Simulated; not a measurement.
A set of 12 reactions (ligand exchange), with CCSD(T)/CBS values in kJ/mol:

```csv
reaction,ΔE
`O[SiH2][SnH2][OH]` + HCl → `[OH][SnH2][SiH2]Cl` + H₂O,-15.0
`CCB(F)F` + H₂S → `CCB(F)S` + H–F,80.0
`B/C=C(/O)F` + `CCN` → `BNCC` + `C=C(O)F`,-105.1
`[CH3][Al]([OH])[SiH3]` + CH₃NH₂ → `C[NH][Al]([CH3])[SiH3]` + H₂O,40.9
`CC(C)OB(O)Cl` + H₂S → `CC(C)OB(S)Cl` + H₂O,56.3
`CN(C)[Si]Cl` + H–F → `CN(C)[Si]F` + HCl,-33.6
`[GeH3][O][GeH3]` + `NC=O` → `O=C[NH][GeH3]` + `[OH][GeH3]`,13.9
`[NH2][GeH]([OH])[CH2]F` + H₂S → `[OH][GeH]([SH])[CH2]F` + NH₃,-38.8
`C[CH](C)[AlH][SH]` + `CNC` → `C[N](C)[AlH][SH]` + `CCC`,-110.0
`C[N](C)[K]` + CH₃SH → `C[S][K]` + `CNC`,-125.4
`CO[SiH](O)Cl` + `O[SiH2]O` → `CO[SiH](O)O[SiH2]O` + HCl,-27.6
`[CH3][V](=[O])([F])[Cl]` + H–F → `[O]=[V]([F])([F])[Cl]` + CH₄,-120.0
```

Gas-phase electronic energies from the program, PBE0-D4/def2-TZVP geometries. CCSD(T)/CBS adds triple-zeta CCSD(T) − MP2 to the extrapolated MP2 energy (def2 sets, frozen cores). This one scheme is used for every species. Functionals use def2-TZVPP. B3LYP here is the variant with VWN-RPA as its local correlation; programs differ in this. Elements past krypton have def2 core potentials. For Ge, K, Sn, V outer-core shells are correlated without core-valence functions, which leaves a few kJ/mol of doubt a bond. Scalar relativity is left out up to krypton. One conformer a species, not always the lowest.

(1) Give the mean, mean absolute and largest difference (level minus CCSD(T)/CBS, kJ/mol) for: PBE-D4, r2SCAN-D4, PBE0-D4, PBE, PBE0, B3LYP, HF/def2-TZVPP, MP2/def2-TZVPP, CCSD(T)/def2-TZVPP, HF/def2-QZVPP, MP2/def2-QZVPP, SCS-MP2/def2-QZVPP, HF/CBS(def2), MP2/CBS(def2). (Estimate.)

The largest T1 diagnostic in the set is 0.032, for `[O]=[V]([F])([F])[Cl]` (customary mark 0.02).

CCSD(T)/CBS is a level of theory with its own doubt, and the functionals carry their triple-zeta basis error, so these figures describe this set and don't rank the functionals.

Results:

(1) The program gave:
```csv
level,mean,mean absolute,largest
PBE-D4,-1.2,8.2,-33.6
r2SCAN-D4,-1.0,6.9,-37.4
PBE0-D4,-0.5,5.0,-18.4
PBE,-0.1,7.8,-36.8
PBE0,0.4,5.7,-21.3
B3LYP,1.1,8.8,-31.6
HF/def2-TZVPP,3.6,13.7,30.0
MP2/def2-TZVPP,-1.7,4.0,-25.3
CCSD(T)/def2-TZVPP,0.2,3.3,-8.9
HF/def2-QZVPP,3.4,14.3,31.1
MP2/def2-QZVPP,-1.9,4.0,-20.6
SCS-MP2/def2-QZVPP,-0.6,3.3,-16.9
HF/CBS(def2),3.4,14.4,31.2
MP2/CBS(def2),-1.9,4.5,-16.4
```

Wall times of runs on species here (2 to 15 atoms): PBE0-D4/def2-TZVPP single point (39 runs), 0.15 to 16 s each on 2 to 4 threads, plus one NVIDIA H100 GPU for 4 of the runs; r2SCAN-D4/def2-TZVPP single point (39 runs), 0.45 to 20 s each on 2 to 4 threads, plus one NVIDIA H100 GPU for 4 of the runs; PBE0-D4/def2-TZVP relaxation (39 runs), 0.6 s to 5.1 min each on 2 to 4 threads, plus one NVIDIA H100 GPU for 5 of the runs; PBE0-D4/def2-TZVP vibrational analysis (31 runs), 0.8 s to 5.3 min each on 2 to 4 threads. They ran on various AMD EPYC, Arm Neoverse and Intel Xeon processors (where recorded). Some hosts and some GPUs were shared, so the times are rough. The program was a development build.
